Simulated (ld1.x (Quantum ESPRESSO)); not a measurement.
**germanium (Ge): excitation energies, all-electron against PAW**

- Element: Ge (Z = 32)
- Generator: ld1.x (Quantum ESPRESSO) 7.5
- Type: PAW
- Functional: PBE
- Relativity: scalar-relativistic
- Frozen core: [Ne] 3s2
- Valence charge: 20
- Reference configuration: 3p6 3d10 4s1.75 4p2.25
- Partial waves: 4s (bound): rcut 1.50, rcutus 1.80 bohr; 4s channel at 1.9 Ry: rcut 1.50, rcutus 1.80 bohr; 3p (bound): rcut 0.95, rcutus 1.20 bohr; 4p (bound): rcut 0.95, rcutus 1.20 bohr; 3d (bound): rcut 1.10, rcutus 1.20 bohr; 3d channel at 3.1 Ry: rcut 1.10, rcutus 1.20 bohr
- Local potential: all-electron potential smoothed inside 1.55 bohr (lloc = -1)
- Core correction: a·sin(br)/r model core, default radius (ld1.x builds one for every PAW set, though the input has nlcc=.false.)
- Augmentation charge: PSQ, inside the norm-conserving radii

Energies are relative to the spin-unpolarised reference configuration 3p6 3d10 4s1.75 4p2.25; without spin polarisation the order of configurations can differ from experiment. Not all tests gave a result: test run stopped at test 4 of 7 (negative rho).

```tsv
valence configuration	charge	ΔE all-electron (eV)	error AE − PS (meV)
3p6 3d10 4s2 4p2	0	-1.968	+0.2
3p6 3d10 4s2 4p1	+1	5.476	-0.5
3p6 3d10 4s2 4p0	+2	20.915	-1.4
```

Levels in the configuration 3p6 3d10 4s2 4p2:

```json
{"level": "3p", "all-electron (eV)": "-115.620", "pseudo (eV)": "-115.620"}
{"level": "3d", "all-electron (eV)": "-29.311", "pseudo (eV)": "-29.311"}
{"level": "4s", "all-electron (eV)": "-11.731", "pseudo (eV)": "-11.731"}
{"level": "4p", "all-electron (eV)": "-3.895", "pseudo (eV)": "-3.895"}
```

Cost: the run behind this took 1.2 s on one thread (processor not recorded).
